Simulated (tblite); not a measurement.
Record of a relaxation.

Species: C7H10O2Se.
Atom-mapped SMILES: `[CH2:1]=[C:2]1[Se:3][CH2:4][O:5][C@H:6]1[CH2:7][C:8]([CH3:9])=[O:10]` (hydrogens: H11, H12 on C1; H13, H14 on C4; H15 on C6; H16, H17 on C7; H18, H19, H20 on C9)

Computed with GFN2-xTB (tblite), gas phase: L-BFGS steps from a force-field or distance-geometry start until the largest atomic force falls under 0.01 eV/Å. 9 of its 93 geometries are shown.

Step 0: E = -852.3996 eV, largest atomic force 4.217 eV/Å
```
atom  x, y, z in Å  |  force x, y, z in eV/Å
C1      0.748    2.280   -0.333    0.006   0.807   0.276
C2      1.021    1.040   -0.002    0.667   0.057   1.763
Se3     2.072    0.543    1.597    0.147   1.122   0.070
C4      1.872   -1.329    1.046    1.754   0.430   0.676
O5      0.831   -1.297    0.221   -2.639  -3.035   1.267
C6      0.708   -0.260   -0.604    1.091   0.738  -3.049
C7     -0.604   -0.297   -1.327   -0.127  -0.596  -1.777
C8     -1.769    0.000   -0.489   -2.607   1.512  -0.411
C9     -1.961   -0.437    0.919   -0.163  -0.912   0.395
O10    -2.686    0.648   -0.990    0.692  -0.370   0.159
H11     0.163    2.559   -1.213    0.321  -0.109   0.535
H12     1.124    3.055    0.356   -0.371  -0.245  -0.789
H13     2.772   -1.681    0.520    0.407   0.116   0.094
H14     1.758   -1.902    1.980   -0.436  -0.123  -0.470
H15     1.474   -0.384   -1.408    0.317   0.089  -0.244
H16    -0.768   -1.303   -1.810    0.226   0.599   0.607
H17    -0.607    0.412   -2.200    0.080  -0.433   0.814
H18    -1.446   -1.394    1.116    0.010   0.672   0.152
H19    -1.650    0.381    1.598   -0.123  -0.663  -0.292
H20    -3.055   -0.624    1.019    0.746   0.344   0.224
```

Step 12: E = -853.1326 eV, largest atomic force 0.187 eV/Å
```
atom  x, y, z in Å  |  force x, y, z in eV/Å
C1      0.758    2.249   -0.283    0.022  -0.079   0.005
C2      1.077    1.016    0.079   -0.126  -0.063  -0.052
Se3     2.103    0.594    1.634   -0.078   0.072   0.061
C4      1.893   -1.301    1.055    0.049  -0.074  -0.002
O5      0.770   -1.351    0.267   -0.017   0.049   0.074
C6      0.729   -0.277   -0.650    0.055  -0.005  -0.039
C7     -0.631   -0.282   -1.351    0.054  -0.024   0.007
C8     -1.869    0.065   -0.529    0.089   0.003   0.017
C9     -1.984   -0.454    0.878    0.070   0.013  -0.061
O10    -2.740    0.723   -1.037   -0.142   0.111  -0.049
H11     0.176    2.456   -1.166    0.010  -0.013   0.058
H12     1.085    3.092    0.305   -0.053  -0.025  -0.074
H13     2.818   -1.575    0.524   -0.076  -0.036  -0.014
H14     1.728   -1.942    1.921    0.115  -0.029   0.003
H15     1.519   -0.446   -1.412   -0.081   0.087   0.017
H16    -0.791   -1.296   -1.737   -0.007   0.035   0.064
H17    -0.602    0.395   -2.210    0.008  -0.046   0.081
H18    -1.396   -1.350    1.040   -0.008  -0.025  -0.060
H19    -1.617    0.324    1.547    0.040   0.016   0.014
H20    -3.032   -0.629    1.121    0.074   0.033  -0.049
```

Step 23: E = -853.1602 eV, largest atomic force 0.098 eV/Å
```
atom  x, y, z in Å  |  force x, y, z in eV/Å
C1      0.729    2.226   -0.283    0.014  -0.022   0.000
C2      1.039    1.002    0.113   -0.008  -0.022   0.010
Se3     2.042    0.586    1.688   -0.049  -0.017  -0.068
C4      1.905   -1.311    1.055    0.016   0.074   0.041
O5      0.763   -1.369    0.296    0.023   0.040  -0.013
C6      0.711   -0.290   -0.618   -0.029   0.022  -0.018
C7     -0.636   -0.282   -1.343   -0.026  -0.012   0.012
C8     -1.870    0.112   -0.543    0.008   0.035   0.011
C9     -1.960   -0.431    0.853    0.015   0.015   0.013
O10    -2.737    0.781   -1.045    0.088  -0.005   0.028
H11     0.154    2.408   -1.176    0.018  -0.012   0.043
H12     1.049    3.091    0.274   -0.049  -0.035   0.000
H13     2.816   -1.543    0.486    0.012   0.047  -0.024
H14     1.809   -1.973    1.915   -0.023  -0.053  -0.022
H15     1.498   -0.436   -1.382    0.049  -0.010   0.014
H16    -0.821   -1.303   -1.688    0.007  -0.002  -0.043
H17    -0.570    0.370   -2.216    0.000  -0.052  -0.004
H18    -1.381   -1.343    0.954   -0.090  -0.038   0.010
H19    -1.543    0.308    1.538   -0.021   0.022  -0.020
H20    -3.003   -0.591    1.117    0.045   0.025   0.029
```

Step 34: E = -853.1845 eV, largest atomic force 0.165 eV/Å
```
atom  x, y, z in Å  |  force x, y, z in eV/Å
C1      0.668    2.193   -0.278    0.007   0.008   0.017
C2      0.988    0.977    0.131    0.013  -0.007   0.046
Se3     1.931    0.580    1.751   -0.066  -0.098  -0.115
C4      1.913   -1.303    1.045    0.031   0.068   0.020
O5      0.770   -1.393    0.294    0.059  -0.043  -0.009
C6      0.712   -0.316   -0.618   -0.007  -0.042   0.043
C7     -0.625   -0.329   -1.359   -0.043   0.045   0.058
C8     -1.821    0.145   -0.543   -0.047   0.046   0.024
C9     -1.945   -0.403    0.849    0.012   0.009   0.024
O10    -2.623    0.910   -1.015    0.036  -0.023  -0.024
H11     0.125    2.363   -1.191    0.002   0.002   0.000
H12     0.943    3.060    0.296   -0.029   0.050   0.024
H13     2.825   -1.420    0.441    0.028  -0.017   0.025
H14     1.887   -2.029    1.857   -0.039   0.049  -0.010
H15     1.529   -0.436   -1.352    0.007  -0.029  -0.072
H16    -0.832   -1.353   -1.679    0.035   0.005   0.044
H17    -0.546    0.299   -2.246   -0.016  -0.013  -0.041
H18    -1.474   -1.375    0.941   -0.028  -0.019  -0.010
H19    -1.439    0.288    1.525    0.018  -0.015  -0.003
H20    -2.991   -0.447    1.146    0.026   0.022  -0.041
```

Step 46: E = -853.1997 eV, largest atomic force 0.097 eV/Å
```
atom  x, y, z in Å  |  force x, y, z in eV/Å
C1      0.616    2.171   -0.260    0.007   0.031  -0.005
C2      0.964    0.958    0.135   -0.043  -0.008  -0.087
Se3     1.833    0.554    1.784    0.045   0.003   0.025
C4      1.942   -1.296    1.034    0.002  -0.005   0.002
O5      0.830   -1.424    0.241   -0.007  -0.048   0.007
C6      0.733   -0.328   -0.646    0.006  -0.039  -0.013
C7     -0.623   -0.362   -1.359    0.031   0.002   0.001
C8     -1.783    0.185   -0.536    0.002  -0.006  -0.040
C9     -1.938   -0.369    0.850   -0.001  -0.010  -0.005
O10    -2.536    1.003   -1.002    0.015  -0.007   0.006
H11     0.114    2.345   -1.197   -0.002  -0.011   0.008
H12     0.818    3.035    0.348    0.008   0.015   0.008
H13     2.885   -1.363    0.467   -0.037  -0.002   0.039
H14     1.913   -2.036    1.833   -0.012   0.012  -0.038
H15     1.536   -0.421   -1.403   -0.029   0.061   0.036
H16    -0.844   -1.405   -1.608    0.014   0.072   0.029
H17    -0.556    0.212   -2.286   -0.027  -0.048   0.042
H18    -1.590   -1.397    0.908   -0.007   0.041   0.006
H19    -1.340    0.239    1.532    0.000  -0.045  -0.028
H20    -2.978   -0.292    1.160    0.034  -0.006   0.006
```

Step 58: E = -853.2024 eV, largest atomic force 0.027 eV/Å
```
atom  x, y, z in Å  |  force x, y, z in eV/Å
C1      0.610    2.176   -0.258    0.007   0.004   0.002
C2      0.955    0.961    0.135    0.023   0.009   0.006
Se3     1.837    0.554    1.782   -0.015   0.020  -0.010
C4      1.939   -1.298    1.034   -0.008   0.008   0.005
O5      0.835   -1.424    0.229    0.008  -0.006  -0.006
C6      0.733   -0.322   -0.649    0.001   0.001   0.011
C7     -0.623   -0.367   -1.358   -0.002   0.002   0.003
C8     -1.780    0.186   -0.540    0.012   0.016   0.015
C9     -1.933   -0.370    0.846   -0.004  -0.006   0.003
O10    -2.525    1.012   -1.002   -0.013  -0.003  -0.001
H11     0.106    2.349   -1.193   -0.005  -0.001   0.005
H12     0.816    3.040    0.350    0.000   0.006   0.005
H13     2.889   -1.370    0.484   -0.017  -0.016  -0.002
H14     1.892   -2.038    1.832    0.006   0.003  -0.003
H15     1.537   -0.393   -1.405   -0.006  -0.011   0.004
H16    -0.842   -1.414   -1.582    0.007  -0.005  -0.022
H17    -0.566    0.189   -2.294    0.001  -0.012  -0.013
H18    -1.608   -1.405    0.896    0.006  -0.005  -0.006
H19    -1.310    0.217    1.521    0.001  -0.016  -0.005
H20    -2.965   -0.274    1.171    0.000   0.012   0.009
```

Step 69: E = -853.2034 eV, largest atomic force 0.024 eV/Å
```
atom  x, y, z in Å  |  force x, y, z in eV/Å
C1      0.611    2.184   -0.259   -0.020  -0.004   0.006
C2      0.958    0.968    0.130    0.004   0.004   0.007
Se3     1.842    0.562    1.776   -0.005   0.016  -0.012
C4      1.929   -1.295    1.039    0.007   0.000  -0.003
O5      0.825   -1.417    0.233    0.019  -0.007   0.003
C6      0.731   -0.317   -0.651    0.016   0.000   0.016
C7     -0.623   -0.367   -1.363    0.006   0.002   0.012
C8     -1.778    0.185   -0.541   -0.023   0.000   0.006
C9     -1.925   -0.376    0.844   -0.006  -0.014   0.012
O10    -2.527    1.009   -1.000    0.011  -0.006   0.002
H11     0.097    2.359   -1.187    0.010  -0.003  -0.005
H12     0.819    3.047    0.352    0.006  -0.009  -0.006
H13     2.878   -1.379    0.489   -0.010  -0.005  -0.001
H14     1.879   -2.030    1.841   -0.010   0.011  -0.014
H15     1.537   -0.396   -1.404    0.001  -0.007   0.004
H16    -0.835   -1.416   -1.584   -0.012   0.000  -0.004
H17    -0.568    0.181   -2.304    0.002   0.018   0.009
H18    -1.625   -1.418    0.880   -0.003  -0.007  -0.008
H19    -1.278    0.185    1.518    0.002   0.000  -0.020
H20    -2.951   -0.258    1.186    0.008   0.013  -0.007
```

Step 80: E = -853.2049 eV, largest atomic force 0.029 eV/Å
```
atom  x, y, z in Å  |  force x, y, z in eV/Å
C1      0.610    2.190   -0.266   -0.024  -0.009   0.014
C2      0.961    0.975    0.122    0.019   0.002  -0.002
Se3     1.861    0.581    1.762    0.001   0.004   0.000
C4      1.921   -1.286    1.050   -0.001  -0.010   0.000
O5      0.815   -1.406    0.248    0.002  -0.005  -0.001
C6      0.731   -0.317   -0.648    0.000   0.005   0.007
C7     -0.621   -0.360   -1.364    0.005   0.008  -0.001
C8     -1.782    0.178   -0.540   -0.010  -0.010  -0.009
C9     -1.921   -0.394    0.840    0.003  -0.001   0.007
O10    -2.539    0.998   -0.994    0.012  -0.003  -0.001
H11     0.088    2.367   -1.190    0.008  -0.006   0.001
H12     0.820    3.050    0.348    0.006   0.004  -0.024
H13     2.867   -1.396    0.499    0.000   0.006   0.003
H14     1.859   -2.007    1.864    0.004  -0.008   0.001
H15     1.540   -0.410   -1.397   -0.014   0.009   0.001
H16    -0.835   -1.405   -1.604    0.010   0.015  -0.006
H17    -0.562    0.207   -2.294   -0.005  -0.001  -0.007
H18    -1.672   -1.450    0.852   -0.018   0.007   0.001
H19    -1.219    0.123    1.496   -0.011  -0.008   0.016
H20    -2.927   -0.226    1.215    0.013   0.001  -0.001
```

Step 92: E = -853.2058 eV, largest atomic force 0.009 eV/Å
```
atom  x, y, z in Å  |  force x, y, z in eV/Å
C1      0.601    2.189   -0.270    0.001   0.001  -0.003
C2      0.962    0.979    0.121    0.004  -0.001  -0.004
Se3     1.865    0.589    1.760    0.001  -0.002   0.008
C4      1.920   -1.283    1.056    0.000   0.004   0.001
O5      0.817   -1.403    0.250   -0.001   0.002  -0.004
C6      0.734   -0.314   -0.647   -0.005  -0.001  -0.005
C7     -0.617   -0.356   -1.365   -0.007   0.003   0.004
C8     -1.779    0.177   -0.537    0.001   0.005   0.002
C9     -1.920   -0.401    0.840   -0.003   0.000  -0.005
O10    -2.534    0.999   -0.988    0.000  -0.003   0.002
H11     0.078    2.355   -1.195    0.000   0.003  -0.005
H12     0.811    3.057    0.332    0.004   0.003   0.001
H13     2.869   -1.396    0.510    0.002   0.000  -0.008
H14     1.853   -2.001    1.871    0.003  -0.002   0.003
H15     1.541   -0.407   -1.396    0.009   0.000   0.003
H16    -0.827   -1.398   -1.615    0.001   0.002   0.006
H17    -0.559    0.218   -2.290    0.003  -0.005   0.002
H18    -1.734   -1.471    0.832   -0.005  -0.006   0.001
H19    -1.178    0.061    1.491   -0.003  -0.002   0.001
H20    -2.908   -0.182    1.236   -0.004  -0.002  -0.001
```

Problem. Summarise the path.

Solution. The energy falls by 0.8062 eV from step 0 to step 92; nine tenths of that is first reached at step 11. It falls at every step. The largest force goes from 4.217 to 0.009 eV/Å. Among the bonds O5–C6 changes most, from 1.331 to 1.413 Å; the atoms move by 0.273 Å rms after alignment.

The cost below is that of the whole relaxation. The run took 0.74 s of wall time on Arm Neoverse V2, one thread, shared host with 192 logical CPUs at a one-minute load of 62.
